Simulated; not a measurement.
C2H6Al, SMILES `[CH3][Al-][CH3]` (charge -1, multiplicity 1).

Cartesian coordinates (Å):
SMILES: [CH3][Al-][CH3]
```xyz
9

C      1.5301     0.1605     0.0659
Al     0.0095    -0.2859     1.3594
C     -1.5297    -0.1764     0.0164
H      2.5268     0.1794     0.5198
H      1.5479    -0.5735    -0.7564
H      1.3509     1.1452    -0.3961
H     -2.5215    -0.3674     0.4402
H     -1.3651    -0.9028    -0.7963
H     -1.5489     0.8209    -0.4528
```
Charge -1, spin multiplicity 1.

### Question
Give the natural occupations of the active orbitals, the CASSCF energy and the corrected energy for frozen-core SC-NEVPT2@CASSCF(2e,2o)/aug-cc-pVTZ // PBE0-D3(BJ)/def2-TZVPD.

### Answer

```json
{
 "natural_occupations": "1.87, 0.13",
 "CASSCF energy": "-321.1698 Ha",
 "corrected_energy": "-321.6162 Ha"
}
```
